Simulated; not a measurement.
Results of a calculation; reference values are marked as such.
Species: Np+. Configuration: [Rn] 5f5 7p1 (not the ground configuration). Level of theory: scalar-relativistic Kohn-Sham, r2SCAN, spin-polarised, spherical densities, finite nucleus; open shells are filled with parallel spins first (spin-orbit coupling, left out, can overturn this in heavy ions); meta-GGA in the generalised Kohn-Sham scheme; Fermi nuclear charge, rms radius 5.7436 fm (a radial shooting solver on a logarithmic mesh with Libxc functionals).

Normalised radial functions P(r) = r R(r), r in bohr:

```
   r/bohr * 5d down, o 6p up, + 6p down (the largest magnitude, 1.23, reaches the edge; | marks zero, & curves that meet)
 0.001688                             &
 0.002343                             &
 0.003253                             &
 0.004515                             &o
 0.006268                             *&
 0.008701                             *&
  0.01198                             * &
  0.01663                             |* &
  0.02309                             | *&
  0.03206                             |  &*
   0.0445                             | &   *
  0.06177                            &|        *
  0.08575                         &   |          *
    0.119                        o+   |      *
   0.1653                          *  &
   0.2276                *            |     &
   0.3159                *            |    &
   0.4386                         &   |  *
   0.6088                   &         |                     *
   0.8451                            &|                          *
    1.173                             |            +o  *
    1.629                             |     *            &
    2.261                             |*            &
    3.138                             *     &
    4.322                             *&
        6                             &
    8.329                             &
    11.56                             &
    16.05                             &
```

5d down: eigenvalue -107.57 eV, 2 radial nodes at r = 0.154, 0.419 bohr, <r> = 0.863 bohr, 90 % of the charge inside 1.26 bohr. 6p up: eigenvalue -30.779 eV, 4 radial nodes at r = 0.0586, 0.167, 0.383, 0.871 bohr, <r> = 1.79 bohr, 90 % of the charge inside 2.58 bohr. 6p down: eigenvalue -28.420 eV, 4 radial nodes at r = 0.0586, 0.167, 0.383, 0.870 bohr, <r> = 1.82 bohr, 90 % of the charge inside 2.63 bohr.

Cost: the run behind this took 0.36 s of wall time on one thread (processor not recorded).
